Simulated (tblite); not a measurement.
Species: C5H6F4Si.
Numbering: `[F:1][C:2]([F:3])=[C:4]([F:5])[C@@H:6]1[CH2:7][C@H:8]([F:9])[SiH2:10]1` (hydrogens: H11 on C6; H12, H13 on C7; H14 on C8; H15, H16 on Si10)

Computed with GFN2-xTB (tblite), gas phase: L-BFGS steps from a force-field or distance-geometry start until the largest atomic force falls under 0.01 eV/Å.

Step 31: E = -935.2817 eV
```
atom  x, y, z in Å  |  force x, y, z in eV/Å
F1      3.2395   -1.6494    1.4681   -0.081  -0.061  -0.011
C2      2.4598   -0.7835    0.8319    0.034   0.053   0.014
F3      3.2012    0.0816    0.1346    0.009   0.042  -0.015
C4      1.1321   -0.7186    0.8392    0.018   0.042   0.070
F5      0.4476   -1.6358    1.5509    0.019  -0.065  -0.032
C6      0.3302    0.2722    0.0942    0.004  -0.021  -0.055
C7     -1.0482    0.6163    0.6938   -0.016   0.016  -0.047
C8     -1.8434    0.7747   -0.6134   -0.040  -0.015  -0.002
F9     -3.0988    0.1980   -0.5582   -0.005   0.034   0.035
Si10   -0.5020   -0.2074   -1.6030   -0.011   0.015   0.017
H11     0.9318    1.1727   -0.0383    0.029  -0.017   0.019
H12    -1.0505    1.4965    1.3358    0.006  -0.024  -0.003
H13    -1.4474   -0.2289    1.2551    0.000   0.043  -0.013
H14    -2.0136    1.8220   -0.8836    0.018  -0.051  -0.014
H15     0.1165    0.4113   -2.7710   -0.039  -0.022   0.021
H16    -0.8623   -1.6126   -1.7476    0.055   0.031   0.015
```

Step 32: E = -935.2830 eV
```
atom  x, y, z in Å  |  force x, y, z in eV/Å
F1      3.2347   -1.6513    1.4760   -0.083  -0.050  -0.019
C2      2.4597   -0.7841    0.8349    0.009   0.057   0.024
F3      3.2062    0.0832    0.1456    0.000   0.031  -0.011
C4      1.1315   -0.7192    0.8372    0.028   0.019   0.043
F5      0.4469   -1.6407    1.5446    0.022  -0.037  -0.051
C6      0.3310    0.2712    0.0872    0.028  -0.010   0.050
C7     -1.0463    0.6197    0.6916    0.037   0.002  -0.030
C8     -1.8466    0.7722   -0.6119   -0.014  -0.023  -0.018
F9     -3.0973    0.1890   -0.5472   -0.040   0.026   0.020
Si10   -0.5043   -0.2049   -1.6062   -0.031  -0.013   0.005
H11     0.9387    1.1689   -0.0410    0.003  -0.020   0.003
H12    -1.0446    1.5033    1.3291    0.007  -0.029  -0.005
H13    -1.4435   -0.2226    1.2594    0.008   0.055  -0.025
H14    -2.0222    1.8174   -0.8837    0.006  -0.030  -0.017
H15     0.1123    0.4174   -2.7726   -0.038  -0.018   0.014
H16    -0.8638   -1.6105   -1.7547    0.058   0.040   0.016
```

Step 33: E = -935.2843 eV
```
atom  x, y, z in Å  |  force x, y, z in eV/Å
F1      3.2282   -1.6540    1.4840   -0.069  -0.034  -0.028
C2      2.4600   -0.7836    0.8390   -0.014   0.050   0.030
F3      3.2112    0.0853    0.1566   -0.007   0.016   0.003
C4      1.1314   -0.7194    0.8360    0.023   0.000   0.007
F5      0.4461   -1.6463    1.5369    0.026  -0.013  -0.060
C6      0.3325    0.2698    0.0810    0.038   0.005   0.125
C7     -1.0434    0.6235    0.6886    0.069  -0.008  -0.005
C8     -1.8500    0.7692   -0.6105    0.014  -0.027  -0.022
F9     -3.0962    0.1797   -0.5360   -0.065   0.016   0.010
Si10   -0.5072   -0.2026   -1.6091   -0.035  -0.028  -0.001
H11     0.9455    1.1646   -0.0443   -0.013  -0.015  -0.013
H12    -1.0379    1.5096    1.3226    0.009  -0.023  -0.011
H13    -1.4390   -0.2148    1.2636    0.011   0.049  -0.029
H14    -2.0314    1.8120   -0.8841   -0.006  -0.004  -0.024
H15     0.1073    0.4236   -2.7738   -0.035  -0.010   0.003
H16    -0.8646   -1.6075   -1.7621    0.054   0.026   0.015
```

Task: Estimate the geometry and energy of step 34. (The exact step hangs on the optimiser's Hessian estimate; all steps are aligned on step 33, rigid shifts and turns removed.)

Result: E = -935.2857 eV, largest force 0.155 eV/Å
```
atom  x, y, z in Å  |  force x, y, z in eV/Å
F1      3.2181   -1.6584    1.4961   -0.043  -0.016  -0.037
C2      2.4604   -0.7823    0.8461   -0.038   0.035   0.033
F3      3.2184    0.0880    0.1730   -0.014  -0.003   0.025
C4      1.1315   -0.7202    0.8338    0.017  -0.021  -0.032
F5      0.4445   -1.6546    1.5238    0.029   0.007  -0.061
C6      0.3356    0.2680    0.0743    0.030   0.023   0.150
C7     -1.0376    0.6289    0.6846    0.068  -0.009   0.025
C8     -1.8545    0.7641   -0.6088    0.028  -0.019  -0.010
F9     -3.0954    0.1654   -0.5207   -0.060   0.015   0.000
Si10   -0.5118   -0.1999   -1.6131   -0.018  -0.032   0.003
H11     0.9547    1.1586   -0.0505   -0.025  -0.002  -0.027
H12    -1.0273    1.5192    1.3124    0.010  -0.009  -0.017
H13    -1.4316   -0.2025    1.2702    0.014   0.030  -0.029
H14    -2.0454    1.8039   -0.8849   -0.015   0.012  -0.027
H15     0.0988    0.4339   -2.7751   -0.032  -0.004  -0.008
H16    -0.8660   -1.6031   -1.7727    0.047  -0.007   0.011
```

The energy changes by -0.0015 eV. The first-order estimate −F·Δx gives -0.0020 eV and the mean of the old and new forces, exact on a quadratic surface, -0.0015 eV. The step makes an angle of 81° with the force vector and moves no atom by more than 0.021 Å.

The cost below is that of the whole relaxation. Time: 1.4 s. Hardware: Arm Neoverse N1, one thread, no GPU, on a shared host.
